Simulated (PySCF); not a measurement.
**Levels of Pa⁸⁰⁺ from EOM-EA-GCCSD**

Reference: closed-shell Pa⁸¹⁺, [Ne]; one electron is added. Calculated with PySCF 2.14, two-component X2C-1e with screened spin-orbit coupling, an even-tempered Gaussian basis (16 s from 19 bohr⁻², ratio 2.6; 14 p from 24 bohr⁻², ratio 2.6; 6 d from 25 bohr⁻², ratio 2.8; 3 f from 510 bohr⁻², ratio 2.8); frozen 1s2; the 50 highest virtual spinors dropped; of the others 52 kept and the rest restored at second order. No Breit or QED terms. Binding energies in eV.

```json
{"level": "3s1/2", "Koopmans": "11850.0", "second order": "11851.0", "EOM-CCSD": "11851.0"}
{"level": "3p1/2", "Koopmans": "11624.3", "second order": "11625.5", "EOM-CCSD": "11625.5"}
{"level": "3p3/2", "Koopmans": "10598.5", "second order": "10599.4", "EOM-CCSD": "10599.4"}
{"level": "3d3/2", "Koopmans": "10351.2", "second order": "10352.0", "EOM-CCSD": "10352.0"}
{"level": "3d5/2", "Koopmans": "10131.6", "second order": "10132.3", "EOM-CCSD": "10132.3"}
```

Electric-dipole lines between these computed levels:

| lower | upper | ΔE (eV) | vacuum wavelength (nm) |
| --- | --- | --- | --- |
| 3s1/2 | 3p1/2 | 225.52 | 5.498 |
| 3s1/2 | 3p3/2 | 1251.6 | 0.9906 |
| 3p1/2 | 3d3/2 | 1273.5 | 0.9736 |
| 3p3/2 | 3d3/2 | 247.37 | 5.012 |
| 3p3/2 | 3d5/2 | 467.08 | 2.654 |

For comparison, the ionisation energy of Pa⁸⁰⁺ is 11840 ± 150 eV (theoretical estimate listed by NIST; NIST Atomic Spectra Database, ionization energies).

Only part of the computed levels is shown.
